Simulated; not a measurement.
Computed order of ionisation of rubidium. At each step one electron was removed from each of the four highest sub-shells of the ion before, moves of one valence electron (up to charge 6) and the configuration listed by NIST were tried, and the lowest configuration was kept. Method: scalar-relativistic Kohn-Sham, PBE, spin-polarised, spherical densities, finite nucleus; Fermi nuclear charge, rms radius of each element as measured or else 0.836 A^(1/3) + 0.57 fm; computed with a radial shooting solver on a logarithmic mesh with Libxc functionals. Open shells are filled with parallel spins first.

species  lowest configuration found  NIST configuration  margin to the next tried (eV)  IE (eV)  NIST IE (eV)       kind
Rb                         [Kr] 5s1                same                          1.541    4.290         4.177       exp.
Rb+                            [Kr]                same                         16.486   27.360        27.290       exp.
Rb2+              [Ar] 3d10 4s2 4p5                same                         16.647   39.278        39.247  semi-emp.
Rb3+              [Ar] 3d10 4s2 4p4                same                         17.308   51.733          52.2  semi-emp.
Rb4+              [Ar] 3d10 4s2 4p3                same                         18.004   69.146          68.4     theory
Rb5+              [Ar] 3d10 4s2 4p2                same                         14.187   83.541            83     theory
Rb6+              [Ar] 3d10 4s2 4p1                same                         15.906   98.191         98.67  semi-emp.
Rb7+                  [Ar] 3d10 4s2                same                         18.028   133.60         132.8  semi-emp.
Rb8+                  [Ar] 3d10 4s1                same                         97.562   152.27        150.63       exp.
Rb9+                      [Ar] 3d10                same                         101.19   277.01         277.1       exp.
Rb10+                      [Ar] 3d9                same                         121.13   316.62           313     theory
Rb11+                      [Ar] 3d8                same                         120.68   357.80           356     theory
Rb12+                      [Ar] 3d7                same                         120.00   400.46           400     theory
Rb13+                      [Ar] 3d6                same                         119.10   444.46           443     theory

Reference values: NIST Atomic Spectra Database (exp. = measured, semi-emp. = semi-empirical, theory = theoretical value adopted there). Open shells are spherical and high-spin; term and fine-structure splittings are not resolved.

Cost: 15 timed runs behind this took 0.14 to 4.3 s of wall time each (median 0.18 s), on one thread (processor not recorded).
